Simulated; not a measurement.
A set of 12 reactions (ligand exchange), with CCSD(T)/CBS values in kJ/mol:

```csv
reaction,ΔE
`CCN([SiH3])P` + `CNC` → `CN(C)P` + `CCN[SiH3]`,4.9
`F[CH]([AlH2])[SiH2][SiH3]` + `OC[SiH2]S` → `[SiH3]OC[SiH2]S` + `F[CH]([AlH2])[SiH3]`,-84.9
`N#C[CH2][AlH2]` + `CB[TeH]` → `CB[Te][AlH2]` + `CC#N`,-106.3
`C=C[SiH2][SnH3]` + `[SH][GeH3]` → `C=C[SiH2][S][GeH3]` + `[SnH4]`,-40.7
`BC#CBO` + `[SiH3]S` → `BS[SiH3]` + `C#CBO`,-35.8
`CCS[SiH2]C` + `O[AsH2]` → `C[SiH2][AsH]O` + `CCS`,32.5
`NCC([SiH3])S` + `CC(=O)O` → `CC(=O)O[SiH3]` + `NCCS`,-84.1
`[SiH3][Al]([Cl])[Cl]` + H₂S → `[SH][Al]([Cl])[Cl]` + SiH₄,-101.3
`FB(F)S` + `CCO` → `CCOB(F)F` + H₂S,-75.2
`[SiH3][GaH2]` + H₂Te → `[SiH3][TeH]` + `[GaH3]`,-40.4
`[SiH3]B[CH2][SnH3]` + CH₃OH → `C[O][SnH3]` + `CB[SiH3]`,10.7
`N=C(O)[CH2][SnH3]` + `O=CO` → `O=C[O][SnH3]` + `CC(=N)O`,-61.9
```

Computed with an electronic-structure code on PBE0-D4/def2-TZVP structures; ΔE is electronic, products minus reactants. CBS: MP2 limit from def2 TZ/QZ plus the TZ coupled-cluster correction, frozen cores. This one scheme is used for every species. DFT in def2-TZVPP. B3LYP here is the variant with VWN-RPA as its local correlation; programs differ in this. def2 core potentials past Kr. For As, Ga, Ge, Sn, Te outer-core shells are correlated without core-valence functions, which leaves a few kJ/mol of doubt a bond. Scalar relativity is left out up to krypton. Each species was taken in one conformer, which may not be the lowest.

Q: Give the mean, mean absolute and largest difference (level minus CCSD(T)/CBS, kJ/mol) for: PBE-D4, r2SCAN-D4, ωB97X-V, ωB97M-V, PBE0, B3LYP, MP2/def2-TZVPP, SCS-MP2/def2-TZVPP, CCSD(T)/def2-TZVPP, HF/def2-QZVPP, SCS-MP2/def2-QZVPP, HF/CBS(def2), MP2/CBS(def2), CCSD/CBS(def2). (An estimate is asked.)

A: the program gave:
```json
{"level": "PBE-D4", "mean": "7.5", "mean absolute": "8.6", "largest": "23.9"}
{"level": "r2SCAN-D4", "mean": "1.4", "mean absolute": "4.0", "largest": "11.2"}
{"level": "ωB97X-V", "mean": "-0.2", "mean absolute": "3.3", "largest": "-13.3"}
{"level": "ωB97M-V", "mean": "-0.2", "mean absolute": "2.8", "largest": "6.9"}
{"level": "PBE0", "mean": "4.7", "mean absolute": "6.5", "largest": "16.7"}
{"level": "B3LYP", "mean": "-0.1", "mean absolute": "7.5", "largest": "-19.0"}
{"level": "MP2/def2-TZVPP", "mean": "-1.7", "mean absolute": "5.0", "largest": "-9.3"}
{"level": "SCS-MP2/def2-TZVPP", "mean": "-3.1", "mean absolute": "4.0", "largest": "-13.9"}
{"level": "CCSD(T)/def2-TZVPP", "mean": "0.8", "mean absolute": "1.9", "largest": "5.0"}
{"level": "HF/def2-QZVPP", "mean": "-9.7", "mean absolute": "13.5", "largest": "-34.1"}
{"level": "SCS-MP2/def2-QZVPP", "mean": "-3.7", "mean absolute": "4.3", "largest": "-13.7"}
{"level": "HF/CBS(def2)", "mean": "-9.8", "mean absolute": "13.6", "largest": "-34.3"}
{"level": "MP2/CBS(def2)", "mean": "-2.5", "mean absolute": "5.2", "largest": "-11.8"}
{"level": "CCSD/CBS(def2)", "mean": "-0.9", "mean absolute": "1.7", "largest": "-4.5"}
```

The largest T1 diagnostic in the set is 0.017, for `O=C[O][SnH3]` (customary mark 0.02).

CCSD(T)/CBS is a level of theory with its own doubt, and the functionals carry their triple-zeta basis error, so these figures describe this set and don't rank the functionals.

Wall-clock times of runs on species here (3 to 15 atoms): PBE-D4/def2-TZVPP single point (47 runs), 0.2 to 12 s each on 2 to 4 threads, plus one NVIDIA H100 GPU for 3 of the runs; r2SCAN-D4/def2-TZVPP single point (47 runs), 0.45 to 14 s each on 2 to 4 threads, plus one NVIDIA H100 GPU for 3 of the runs; B97M-V/def2-TZVPP single point (42 runs), 0.55 to 21 s each on 2 to 4 threads, plus one NVIDIA H100 GPU for one of the runs; CCSD(T)/def2-QZVPP single point (9 runs), 3 s to 8 min each on 2 to 4 threads, plus one NVIDIA H100 GPU for 2 of the runs; PBE0-D4/def2-TZVP relaxation (47 runs), 0.6 s to 1.7 min each on 2 to 4 threads, plus one NVIDIA H100 GPU for 3 of the runs; PBE0-D4/def2-TZVP vibrational analysis (42 runs), 1.5 s to 5 min each on 2 to 4 threads, plus one NVIDIA H100 GPU for one of the runs. They ran on various AMD EPYC, Arm Neoverse and Intel Xeon processors (where recorded). Some hosts and some GPUs were shared with other jobs. The program was a development build.
